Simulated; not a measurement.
Values are calculated unless marked as measured or tabulated.
The palladium ion Pd4+, configuration [Kr] 4d6 (the NIST ground configuration). Level of theory: scalar-relativistic Kohn-Sham, PBE, spin-polarised, spherical densities, point nucleus; open shells are filled with parallel spins first (spin-orbit coupling, left out, can overturn this in heavy ions) (a radial shooting solver on a logarithmic mesh with Libxc functionals).

Local quantities along the radius. ELF = 1/(1 + alpha^2) is the electron localisation function; alpha = (tau - tau_W)/tau_unif compares the Pauli kinetic energy density with that of the uniform gas (summed over spins). tau is taken from the large components.

```
   r/bohr * ELF (the largest magnitude, 0.999, reaches the edge; | marks zero)
 0.002521 |                                                      *
 0.003309 |                                                      *
 0.004378 |                                                      *
 0.005793 |                                                      *
 0.007665 |                                                      *
  0.01014 |                                                      *
  0.01342 |                                                      *
  0.01775 |                                                     *
   0.0233 |                                                 *
  0.03083 |                                    *
   0.0408 |                   *
  0.05398 |                  *
  0.07142 |                               *
   0.0945 |                                         *
    0.125 |                                     *
   0.1641 |                   *
   0.2172 |                   *
   0.2873 |                                     *
   0.3802 |                                         *
    0.503 |                     *
   0.6656 |           *
   0.8806 |                                      *
    1.156 |                                         *
    1.529 |                            *
    2.024 |        *
    2.677 |*
    3.543 *
    4.687 *
```

On this mesh the ELF has minima near r = 0.047, 0.19, 0.58 bohr, which separate the shells, and maxima near 0.11 (0.76), 0.33 (0.77), 1.0 (0.78).

Self-consistent cycle (total energy in hartree, residual of the potential): 1: -5030.442530, 1e+01; 2: -5038.714933, 7e+00; 3: -5041.815089, 5e-01; 4: -5041.831884, 4e-01; 5: -5041.844422, 3e-02; 6: -5041.844552, 4e-03; 7: -5041.844571, 8e-04; 8: -5041.844572, 4e-05; 9: -5041.844571, 9e-07; 10: -5041.844571, 6e-07; 11: -5041.844571, 5e-07; 12: -5041.844571, 2e-07; 13: -5041.844571, 2e-09.

Timing: the run behind this took 0.24 s of wall time on one thread (processor not recorded).
